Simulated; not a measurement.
A set of 12 reactions (group exchange), with CCSD(T)/CBS values in kJ/mol:

```
                                                                                reaction      ΔE
                                    `C[Se][SiH2][Se]C` + CH₄ → `C[SiH2][Se]C` + `C[SeH]`    73.4
                                         `BBC` + `BC1C[SiH2]1` → `BC1(B)C[SiH2]1` + `BC`   -54.8
`C[O][Ge]([F])([Cl])[SeH]` + `[CH3][Zn][F]` → `[F][Zn][CH2][SeH]` + `C[O][GeH]([F])[Cl]`   119.1
                                             `CC[Se]C` + `[InH3]` → `C[Se][InH2]` + `CC`  -161.5
                                           `CO[SiH2]CN` + `BC#C` → `B[SiH2]CN` + `C#COC`   259.5
                                         `C=N[SiH2][TeH]` + CH₄ → `C[SiH2][TeH]` + `C=N`    49.2
                                 `C=C[O][AlH][F]` + `[SnH4]` → `C=C[O][AlH][SnH3]` + H–F   134.8
                             `C=N[SiH](O)F` + `OC(O)F` → `O[C@@H](F)[Si@H](O)F` + `C=NO`   224.1
                                `C[CH2][GeH2][CH3]` + CH₃SH → `[CH3][GeH2][CH2]S` + `CC`    -6.9
                          `[CH3][GeH]([SH])[Cl]` + SiH₄ → `[CH3][GeH]([SiH3])[SH]` + HCl    66.2
                               `C[Se][SnH2][Cl]` + `C=C` → `C=[CH][SnH2][Cl]` + `C[SeH]`    96.8
                        `[CH3][AlH][Te][SiH3]` + `CCl` → `[SiH3][Te]CCl` + `[CH3][AlH2]`   183.3
```

Calculated with an electronic-structure code (gas phase, PBE0-D4/def2-TZVP geometries, no zero-point term in ΔE). CBS: MP2 limit from def2 TZ/QZ plus the TZ coupled-cluster correction, frozen cores. This one scheme is used for every species. Functionals use def2-TZVPP. B3LYP here is the variant with VWN-RPA as its local correlation; programs differ in this. Elements past krypton have def2 core potentials. For Ge, In, Se, Sn, Te outer-core shells are correlated without core-valence functions, which leaves a few kJ/mol of doubt a bond. Scalar relativity is left out up to krypton. Each species was taken in one conformer, which may not be the lowest.

Question: Give the mean, mean absolute and largest difference (level minus CCSD(T)/CBS, kJ/mol) for: r2SCAN-D4, PBE0-D4, B3LYP-D4, B2PLYP, PBE, r2SCAN, B3LYP, CCSD/def2-TZVPP, CCSD(T)/def2-TZVPP, MP2/def2-QZVPP, SCS-MP2/def2-QZVPP, HF/CBS(def2), MP2/CBS(def2), CCSD/CBS(def2). (An estimate is asked.)

Answer: the program gave:
| level | mean | mean absolute | largest |
| --- | --- | --- | --- |
| r2SCAN-D4 | 1.9 | 5.3 | 12.0 |
| PBE0-D4 | -1.6 | 5.9 | -22.6 |
| B3LYP-D4 | 1.2 | 5.0 | -12.0 |
| B2PLYP | 1.8 | 3.8 | 15.4 |
| PBE | -4.8 | 8.9 | -32.4 |
| r2SCAN | 1.7 | 5.4 | 12.9 |
| B3LYP | 0.4 | 6.5 | 16.3 |
| CCSD/def2-TZVPP | 0.5 | 5.0 | 10.5 |
| CCSD(T)/def2-TZVPP | -0.3 | 3.5 | -10.1 |
| MP2/def2-QZVPP | 3.2 | 5.1 | 12.5 |
| SCS-MP2/def2-QZVPP | 2.4 | 5.0 | 11.8 |
| HF/CBS(def2) | 7.8 | 11.9 | 42.3 |
| MP2/CBS(def2) | 3.2 | 5.7 | 11.6 |
| CCSD/CBS(def2) | 0.8 | 1.7 | 6.1 |

The largest T1 diagnostic in the set is 0.016, for `[CH3][Zn][F]` (customary mark 0.02).

CCSD(T)/CBS is a level of theory with its own doubt, and the functionals carry their triple-zeta basis error, so these figures describe this set and don't rank the functionals.

Wall times of runs on species here (2 to 14 atoms): PBE0-D4/def2-TZVPP single point (45 runs), 0.15 to 14 s each on 2 to 4 threads, plus one NVIDIA H100 GPU for 3 of the runs; r2SCAN-D4/def2-TZVPP single point (45 runs), 0.5 to 18 s each on 2 to 4 threads, plus one NVIDIA H100 GPU for 3 of the runs; CCSD(T)/def2-QZVPP single point (15 runs), 0.75 s to 6.2 min each on 2 to 4 threads, plus one NVIDIA H100 GPU for 4 of the runs; PBE0-D4/def2-TZVP relaxation (44 runs), 0.65 s to 6.6 min each on 2 to 4 threads, plus one NVIDIA H100 GPU for 4 of the runs; CCSD(T)/def2-TZVPP single point (43 runs), 0.25 s to 11 min each on 2 to 4 threads, plus one NVIDIA H100 GPU for 4 of the runs; PBE0-D4/def2-TZVP vibrational analysis (34 runs), 1.2 s to 7.5 min each on 2 to 4 threads, plus one NVIDIA H100 GPU for one of the runs. They ran on various AMD EPYC, Arm Neoverse and Intel Xeon processors (where recorded). Some hosts and some GPUs were shared with other jobs. The program was a development build.
